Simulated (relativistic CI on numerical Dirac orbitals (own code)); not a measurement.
## Cf38+: computed level list

Computed by Dirac-Coulomb-Breit CI, separate exchange-only KLI orbitals for each configuration, QED by a radiative potential, unscaled Slater integrals (own radial code, finite nucleus).

Configurations in the expansion (outside the closed core [Kr]): 4d10 4f14, 4d10 4f13 5s, 4d10 4f12 5s2, 4d10 4f13 5p, 4d10 4f12 5s 5p, 4d10 4f13 5d, 4d10 4f12 5p2, 4d10 4f12 5s 5d, 4d9 4f14 5s, 4d9 4f13 5s2, 4d10 4f12 5p 5d, 4d10 4f13 5f, 4d9 4f13 5s 5p, 4d9 4f14 5p, 4d10 4f13 6s, 4d10 4f12 5d2. Levels of other configurations are missing.

```tsv
No.	Configuration	Term	J	E (eV)	%	Landé g	Lifetime (s)
1	4d10 4f14	1S	0	0.000	100		
2	4d10 4f13 5s	3F°	4	233.650	100	1.244	
3	4d10 4f13 5s	1F°	3	234.634	52	1.034	
4	4d10 4f13 5s	3F°	2	250.712	100	0.659	2.66e-05
5	4d10 4f13 5s	3F°	3	251.553	52	1.037	
6	4d10 4f13 5p	3D	3	315.525	57	1.204	1.85e-11
7	4d10 4f13 5p	3G	4	316.325	43	1.075	1.80e-11
8	4d10 4f13 5p	3G	3	332.811	75	0.815	1.82e-11
9	4d10 4f13 5p	3F	2	334.168	43	0.890	1.76e-11
10	4d10 4f13 5p	3G	5	430.589	100	1.195	1.27e-12
11	4d10 4f13 5p	1D	2	430.790	53	1.061	1.34e-12
12	4d10 4f13 5p	1F	3	432.426	43	1.134	1.27e-12
13	4d10 4f13 5p	3F	4	434.175	72	1.176	1.22e-12
14	4d10 4f13 5p	3D	1	445.777	100	0.490	1.35e-12
15	4d10 4f13 5p	3G	4	448.443	53	1.032	1.27e-12
16	4d10 4f13 5p	3F	2	449.583	55	0.861	1.26e-12
17	4d10 4f13 5p	3F	3	450.970	49	0.990	1.22e-12
18	4d10 4f12 5s2	3H	6	476.928	94	1.151	
19	4d10 4f12 5s2	3F	4	478.804	60	1.137	9.41e-07
20	4d10 4f12 5s2	1D	2	485.216	52	1.041	8.96e-07
21	4d10 4f12 5s2	3H	5	493.311	99	1.027	1.14e-05
22	4d10 4f12 5s2	1G	4	495.524	36	1.027	7.57e-07
23	4d10 4f12 5s2	3P	0	495.669	65		
24	4d10 4f12 5s2	3F	3	496.085	99	1.077	1.44e-06
25	4d10 4f12 5s2	3P	2	501.838	57	1.142	4.04e-06
26	4d10 4f12 5s2	1I	6	503.288	94	1.003	
27	4d10 4f12 5s2	3P	1	505.812	99	1.495	
28	4d10 4f12 5s2	3H	4	511.531	68	0.867	1.74e-06
29	4d10 4f12 5s2	1D	2	517.432	46	0.964	6.98e-07
30	4d10 4f12 5s2	1S	0	531.691	64
```

Energies count from the lowest computed level; ° marks odd parity; lifetimes are radiative, by E1, M1, E2, M2 decay to levels of this space only; some are left blank where a channel outside the calculation adds to the decay or the decay crosses a small, uncertain gap.

The mean weight of the leading LS term, summed over parents, in these 30 levels is 69 %, and that of the leading jj configuration (from the same eigenvectors) 99 %, so jj coupling describes them better and the LS labels are nominal.

At this charge energies of transitions that change n are usually good to better than 1 %, and those within a shell (Δn = 0) to a few per cent.

LS names give the leading component of a level, which can be under half, so a name can repeat, a term be missing and a line seem to break the LS rules.

The calculation behind this took 1.4 s of wall time on one thread (processor not recorded).
